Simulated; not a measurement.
PBE exchange is replaced step by step with exact exchange (0 % is PBE, 25 % PBE0; no dispersion term), basis def2-SVP. System: `COC1OC(OC2OC(C)c3ccccc32)c2ccccc21`. The state is a singlet with charge 0. Geometry: r2SCAN-D4/def2-SVP.

Geometry of the singlet:

Cartesian coordinates in Å:
```
C -1.2844 -3.3909 1.8974
O -1.0117 -2.1004 2.3998
C 0.3504 -1.8398 2.5294
O 1.0405 -1.8092 1.2809
C 1.2757 -0.4711 0.8601
O 0.3456 -0.0412 -0.1037
C 0.5355 -0.6533 -1.3711
O 1.6529 -0.1309 -2.0535
C 1.2485 0.8711 -3.0043
C 1.5546 2.2701 -2.4845
C -0.2246 0.6139 -3.1954
C -1.1372 1.1590 -4.0990
C -2.4758 0.7557 -4.0170
C -2.8934 -0.1596 -3.0400
C -1.9773 -0.6906 -2.1249
C -0.6441 -0.3014 -2.2299
C 1.0914 0.3529 2.1029
C 1.3260 1.7074 2.3274
C 1.0077 2.2303 3.5862
C 0.4476 1.4155 4.5812
C 0.1956 0.0599 4.3387
C 0.5373 -0.4569 3.0913
H -2.3760 -3.5164 1.8939
H -0.8339 -4.1774 2.5357
H -0.8991 -3.5139 0.8697
H 0.8319 -2.6463 3.1229
H 2.2931 -0.4433 0.4284
H 0.7062 -1.7347 -1.2207
H 1.8208 0.6754 -3.9303
H 0.9874 2.4542 -1.5591
H 1.2751 3.0343 -3.2276
H 2.6301 2.3666 -2.2710
H -0.8221 1.8817 -4.8586
H -3.2066 1.1606 -4.7237
H -3.9457 -0.4540 -2.9903
H -2.2976 -1.3844 -1.3420
H 1.7436 2.3447 1.5425
H 1.1914 3.2880 3.7966
H 0.2004 1.8474 5.5554
H -0.2599 -0.5728 5.1060
```

| exact exchange (%) | HOMO (eV) | LUMO (eV) | gap (eV) |
| --- | --- | --- | --- |
| 0 | -5.86 | -1.34 | 4.52 |
| 5 | -6.15 | -1.17 | 4.98 |
| 10 | -6.40 | -0.99 | 5.41 |
| 15 | -6.64 | -0.81 | 5.82 |
| 25 | -7.07 | -0.46 | 6.60 |
| 35 | -7.49 | -0.11 | 7.37 |
| 50 | -8.11 | 0.41 | 8.51 |

Run times: 7 timed runs behind this (inputs of 40 atoms) took 4.2 to 11 s of wall time each (median 7 s), on one NVIDIA H100 GPU, with 2 threads of AMD EPYC 7R13. Launch command: `dft run in.yaml --threads 2 --pin off --events-out ev --progress --plain --max-ram 32768MiB --backend cuda --devices 0, --max-vram 18GiB`. The hosts and some GPUs were shared, and the program was a development build.
